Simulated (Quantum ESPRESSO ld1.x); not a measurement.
Q: No5+, configuration [Rn] 5f11. All-electron calculation, Dirac Kohn-Sham, revPBE, spin-unpolarised, spherical densities, point nucleus; open shells fill j = l - 1/2 first. Program: ld1.x of Quantum ESPRESSO 7.5. Some entries of the table are withheld. Estimate them.

orbital,occ.,eigenvalue (hartree),<r^2> (bohr^2),r(max) (bohr)
1s1/2,2,-5515.04,0.0001915,0.006594
2s1/2,2,-1074.81,0.002774,0.04101
2p1/2,2,-1038.88,0.001864,0.02829
2p3/2,4,-800.029,0.003020,0.03864
3s1/2,2,-281.642,0.01808,0.1167
3p1/2,2,-265.496,0.01608,0.1074
3p3/2,4,-208.977,0.02210,0.1276
3d3/2,4,-184.868,0.01636,0.09731
3d5/2,6,-174.214,0.01792,0.1025
4s1/2,2,-77.6513,0.08220,(1)
4p1/2,2,-70.1993,0.08104,0.2539
4p3/2,4,-54.7165,0.1064,0.2920
4d3/2,4,-43.3415,0.1031,0.2784
4d5/2,6,-40.6335,0.1106,0.2888
4f5/2,6,(2),0.09897,0.2400
4f7/2,8,(3),0.1024,0.2445
5s1/2,2,-19.9020,0.3322,0.5240
5p1/2,2,-16.8042,0.3529,0.5341
5p3/2,4,-12.7148,0.4628,0.6089
5d3/2,4,-8.26834,0.5503,0.6411
5d5/2,6,-7.66411,0.5935,0.6639
6s1/2,2,-4.68152,1.509,1.080
6p1/2,2,-3.69916,(4),(5)
6p3/2,4,-2.95767,(6),(7)
5f5/2,6,-2.69267,1.039,(8)
5f7/2,5,-2.59314,1.091,(9)

A: 
(1) 4s1/2 r(max) (bohr): 0.2587
(2) 4f5/2 eigenvalue (hartree): -25.6480
(3) 4f7/2 eigenvalue (hartree): -24.8867
(4) 6p1/2 <r^2> (bohr^2): 1.799
(5) 6p1/2 r(max) (bohr): 1.158
(6) 6p3/2 <r^2> (bohr^2): 2.453
(7) 6p3/2 r(max) (bohr): 1.349
(8) 5f5/2 r(max) (bohr): 0.7642
(9) 5f7/2 r(max) (bohr): 0.7792

Timing: the calculation behind this took 1 s of wall time on one thread (processor not recorded).
